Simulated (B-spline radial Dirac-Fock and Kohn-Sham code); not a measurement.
## Run log: Hs⁵⁺

ΔSCF core binding energies without Breit or QED terms, calculated with a radial atomic solver. Keys: rel is the Hamiltonian (dirac, or spin-free x2c and nr, where L3 and M5 stand for the whole 2p and 3d shells), method is hf or an exchange,correlation pair (spin-unpolarised, also for the hole states), nuc the nuclear model, radius_factor scales its radius, rmax is the box in bohr, h the logarithmic mesh step, order the B-spline order, points the quadrature points per cell, c_factor scales the speed of light, and damp, ndamp, maxit and tol steer the iteration. The run stops when the commutator error falls below 10·tol·max(1, Z/10), or the numerical noise floor, and the energy has settled to about 1e-8 Ha; the virial ratio is −V/T.

Input (task.json):

```json
{"items": [{"Z": 108, "q": 5, "cfg": [[1, 0, 2], [2, 0, 2], [2, 1, 6], [3, 0, 2], [3, 1, 6], [3, 2, 10], [4, 0, 2], [4, 1, 6], [4, 2, 10], [4, 3, 14], [5, 0, 2], [5, 1, 6], [5, 2, 10], [5, 3, 14], [6, 0, 2], [6, 1, 6], [6, 2, 3]], "A": 269, "rrms": 5.9666, "do": "settings", "holes": ["K", "L3", "M5"],
  "settings": [{"rel": "dirac", "method": "hf", "nuc": "fermi", "radius_factor": 1.0, "rmax": 30.0, "h": 0.3, "order": 8, "points": 10, "c_factor": 1.0, "maxit": 60, "damp": 0.5, "ndamp": 3, "tol": 1e-08}]}]}
```

Command: `python xray2_run.py task.json out`

Ground-state iterations:

```
iter   energy (Ha)        error
   1   -42821.07205817  7.50e+00
   2   -42831.08622659  3.54e-01
   3   -42832.43000112  1.67e-01
   4   -42832.52151562  6.93e-02
   5   -42832.53386378  1.57e-02
   6   -42832.53485393  1.72e-03
   7   -42832.53487071  8.47e-04
   8   -42832.53487973  8.69e-05
   9   -42832.53487979  2.33e-06
  10   -42832.53487979  4.25e-07
```

The ground state converged in 10 iterations, with total energy -42832.53488 Ha, virial ratio 1.72911 and highest orbital energy -61.20 eV. ΔSCF binding energies: K (1s) 174416.4 eV, L3 (2p3/2) 25157.2 eV, M5 (3d5/2) 5659.1 eV.
